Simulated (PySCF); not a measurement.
Ligands exchanged one at a time, In N(CH3)2-SH. All species are isolated molecules in the gas phase. One relaxed conformer stands for each flexible species; it need not be the lowest. Strings in code marks are SMILES.

The four lowest singlet excitations (Tamm–Dancoff). The numbers are results of PySCF with ωB97X-D3(BJ)/def2-TZVP // PBE0-D3(BJ)/def2-SVP, not measurements. Excitations are Tamm–Dancoff values on a coarser integration grid. The basis has no diffuse functions, so Rydberg states are missing or too high.

```csv
state,energy (eV),wavelength (nm),oscillator strength
S1,4.38,283,0.012
S2,4.38,283,0.012
S3,5.13,241,0.031
S4,5.21,238,0.109
```

### Question
Identify which member gives these states.
A) `[SH][In]([SH])[SH]`
B) `C[N](C)[In]([SH])[N](C)C`
C) `C[N](C)[In]([SH])[SH]`
D) `C[N](C)[In]([N](C)C)[N](C)C`

### Answer
D, `C[N](C)[In]([N](C)C)[N](C)C`
